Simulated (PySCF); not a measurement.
Cost against size for one kind of job: PySCF, GIAO PBE0/pcSseg-1 NMR shielding, non-relativistic, gas phase; work: shieldings, charges and field gradients. Hardware: one thread of an Arm Neoverse N1, no GPU, shared host. Other jobs ran on the host; a repeat could differ by tens of per cent or more. Peak memory is the resident size of the whole Python process, interpreter and libraries included.

```csv
species (SMILES),atoms,electrons,basis functions,SCF cycles,wall time,peak memory
CC#CCC(F)F,13,54,149,14,28 s,0.70 GiB
C#C[CH2][GaH][Br],9,88,153,13,35 s,0.68 GiB
C=CCBCSC,18,62,181,13,52 s,0.78 GiB
C#C[Si@@](C)(Br)CCl,13,96,187,12,56 s,0.79 GiB
C[NH][Ge@@H]([NH2])[CH](C)C,21,84,213,12,81 s,0.89 GiB
C[C@@H]([GeH2][NH2])N(C)C,21,84,213,12,83 s,0.95 GiB
C[CH2][Ge@]([CH3])([NH2])[NH]C,21,84,213,12,81 s,0.96 GiB
CCC[NH][GeH2][NH]C,21,84,213,12,79 s,0.88 GiB
B[Si@H](CCC=C)SC,21,78,215,14,?,?
C#CCC[C@H](C)BOC,22,68,218,14,?,?
C=C(F)[C@@H]([BH2-][NH3+])C(C)C,24,72,228,14,94 s,1.1 GiB
C[C](C)(C)[Ge@@H]([SiH3])[SiH2]F,23,108,249,12,2.1 min,1.1 GiB
C[SiH2][C@H](C)[SiH2]CC(F)(F)F,23,98,249,12,?,?
```

Q: Estimate the withheld figures.

A: `B[Si@H](CCC=C)SC`: 91 s, 0.97 GiB; `C#CCC[C@H](C)BOC`: 79 s, 1.1 GiB; `C[SiH2][C@H](C)[SiH2]CC(F)(F)F`: 1.9 min, 1.1 GiB.
